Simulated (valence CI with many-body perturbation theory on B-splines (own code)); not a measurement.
## Level structure of Og¹⁰⁵⁺

Calculated by valence CI with perturbative core correlation (CI+MBPT): three valence electrons over a frozen Dirac-Fock core [Ne], a basis of 11 s, 11 p, 9 d, 7 f, 5 g, 2 h, 1 i functions for each j, with the one-electron correlation potential Σ1 (screened to all orders), the two-electron term Σ2, the three-electron term Σ3, Breit, model QED; selected single and double excitations, second order for the rest (own B-spline code, finite nucleus).

No measured spectrum was set against this ion. As an estimate, large intervals hold to a few tenths of a per cent, small ones and those within an open d or f shell to about a per cent. The start configuration was taken from a lighter ion of the sequence.

Levels 1 to 45 of 76, with energies above the lowest level, (3s^2 3p1/2) J=1/2. "Leading %" is the weight of the configuration and term that name the level; weights of strongly mixed levels are sums over their largest components and can fall short. In the jj column 3d3/2^4 stands for four electrons in 3d with j = 3/2.

```tsv
No.	Configuration	Term	J	E (Ry)	Leading %	Second component	g	Leading jj
1	3s²3p	²P°	1/2	0.00	100		0.604	3s^2 3p1/2 (100 %)
2	3s3p²	⁴P	1/2	23.75	46	33 % 3s3p² ²S	1.962	3s 3p1/2^2 (100 %)
3	3s²3p	²P°	3/2	303.42	99		1.294	3s^2 3p3/2 (99 %)
4	3s3p²	⁴P	3/2	322.48	85	12 % 3s3p² ²D	1.565	3s 3p1/2 3p3/2 (99 %)
5	3s3p²	²D	5/2	324.95	66	34 % 3s3p² ⁴P	1.289	3s 3p1/2 3p3/2 (100 %)
6	3s3p²	²D	3/2	327.36	41	33 % 3s3p² ²P	0.974	3s 3p1/2 3p3/2 (79 %)
7	3s3p²	²P	1/2	329.00	67	33 % 3s3p² ⁴P	1.300	3s 3p1/2 3p3/2 (100 %)
8	3s²3d	²D	3/2	335.14	77	14 % 3s3p² ²D	0.804	3s^2 3d3/2 (77 %)
9	3s3p3d	⁴F°	3/2	349.80	54	12 % 3s3p3d ²D°	0.703	3s 3p1/2 3d3/2 (80 %)
10	3p³	²P°	3/2	351.88	30	21 % 3s3p3d ⁴F°	1.044	3p1/2^2 3p3/2 (61 %)
11	3s3p3d	²F°	5/2	352.86	39	35 % 3s3p3d ⁴F°	0.970	3s 3p1/2 3d3/2 (100 %)
12	3s3p3d	⁴D°	1/2	357.23	51	43 % 3s3p3d ²P°	0.413	3s 3p1/2 3d3/2 (100 %)
13	3s3p3d	²P°	3/2	358.83	25	22 % 3s3p3d ⁴D°	1.212	3s 3p1/2 3d3/2 (82 %)
14	3p²3d	²D	3/2	379.14	44	31 % 3p²3d ⁴F	0.759	3p1/2^2 3d3/2 (99 %)
15	3s²3d	²D	5/2	384.64	99		1.164	3s^2 3d5/2 (99 %)
16	3s3p3d	⁴P°	5/2	404.09	39	32 % 3s3p3d ⁴D°	1.331	3s 3p1/2 3d5/2 (100 %)
17	3s3p3d	²F°	7/2	406.27	43	35 % 3s3p3d ⁴F°	1.197	3s 3p1/2 3d5/2 (100 %)
18	3s3p3d	²F°	5/2	407.82	49	25 % 3s3p3d ²D°	1.007	3s 3p1/2 3d5/2 (100 %)
19	3s3p3d	²P°	3/2	408.11	40	29 % 3s3p3d ²D°	1.112	3s 3p1/2 3d5/2 (99 %)
20	3p²3d	²D	5/2	432.74	38	18 % 3p²3d ⁴D	1.165	3p1/2^2 3d5/2 (99 %)
21	3s3p²	⁴P	5/2	627.54	66	34 % 3s3p² ²D	1.421	3s 3p3/2^2 (100 %)
22	3s3p²	²S	1/2	632.65	67	21 % 3s3p² ⁴P	1.932	3s 3p3/2^2 (100 %)
23	3s3p²	²P	3/2	633.50	56	33 % 3s3p² ²D	1.166	3s 3p3/2^2 (100 %)
24	3p³	²D°	5/2	652.58	63	14 % 3s3p3d ⁴D°	1.170	3p1/2 3p3/2^2 (63 %)
25	3p³	⁴S°	3/2	653.55	49	40 % 3p³ ²D°	1.418	3p1/2 3p3/2^2 (88 %)
26	3p³	²P°	1/2	655.88	74	13 % 3s3p3d ²P°	0.846	3p1/2 3p3/2^2 (74 %)
27	3s3p3d	⁴D°	3/2	656.84	43	28 % 3s3p3d ⁴P°	1.212	3s 3p3/2 3d3/2 (94 %)
28	3s3p3d	⁴P°	1/2	657.10	68	21 % 3s3p3d ⁴D°	1.853	3s 3p3/2 3d3/2 (93 %)
29	3s3p3d	²F°	7/2	657.76	50	42 % 3s3p3d ⁴F°	1.166	3s 3p3/2 3d3/2 (100 %)
30	3s3p3d	⁴F°	5/2	657.81	26	26 % 3s3p3d ⁴D°	1.126	3s 3p3/2 3d3/2 (77 %)
31	3s3p3d	²D°	3/2	661.99	55	15 % 3s3p3d ⁴P°	0.982	3s 3p3/2 3d3/2 (94 %)
32	3s3p3d	²F°	5/2	663.05	56	13 % 3p³ ²D°	0.971	3s 3p3/2 3d3/2 (86 %)
33	3s3p3d	²P°	1/2	664.30	55	18 % 3s3p3d ⁴D°	0.595	3s 3p3/2 3d3/2 (82 %)
34	3p²3d	²F	5/2	678.37	45	36 % 3p²3d ⁴F	0.931	3p1/2 3p3/2 3d3/2 (91 %)
35	3p²3d	⁴F	3/2	679.52	41	25 % 3p²3d ⁴D	0.848	3p1/2 3p3/2 3d3/2 (98 %)
36	3p²3d	⁴D	1/2	680.01	80	16 % 3p²3d ²P	0.150	3p1/2 3p3/2 3d3/2 (100 %)
37	3p²3d	²G	7/2	680.51	59	25 % 3p²3d ²F	0.972	3p1/2 3p3/2 3d3/2 (100 %)
38	3p²3d	²D	3/2	684.24	27	18 % 3p²3d ⁴P	0.985	3p1/2 3p3/2 3d3/2 (72 %)
39	3p²3d	²D	5/2	684.24	29	21 % 3p²3d ⁴F	1.082	3p1/2 3p3/2 3d3/2 (83 %)
40	3p²3d	²P	1/2	684.87	30	28 % 3p²3d ⁴P	1.676	3p1/2 3p3/2 3d3/2 (82 %)
41	3s3d²	⁴F	3/2	687.96	51	17 % 3s3d² ²D	0.673	3s 3d3/2^2 (70 %)
42	3s3d²	⁴F	5/2	690.14	26	23 % 3s3d² ²F	1.022	3s 3d3/2^2 (74 %)
43	3s3d²	⁴P	1/2	692.78	38	31 % 3s3d² ²S	1.958	3s 3d3/2^2 (82 %)
44	3s3p3d	⁴F°	9/2	705.03	100		1.294	3s 3p3/2 3d5/2 (100 %)
45	3p3d²	⁴G°	5/2	706.30	49	38 % 3p3d² ²F°	0.724	3p1/2 3d3/2^2 (100 %)
```

The ionisation energy to 3s² ¹S0 of the next ion comes out as 22809 eV. All 76 levels together are meant to be complete up to 765.62 Ry.

The run behind this took 1.8 min of wall time on one thread of Arm Neoverse V1. The host was shared, so the time is rough.
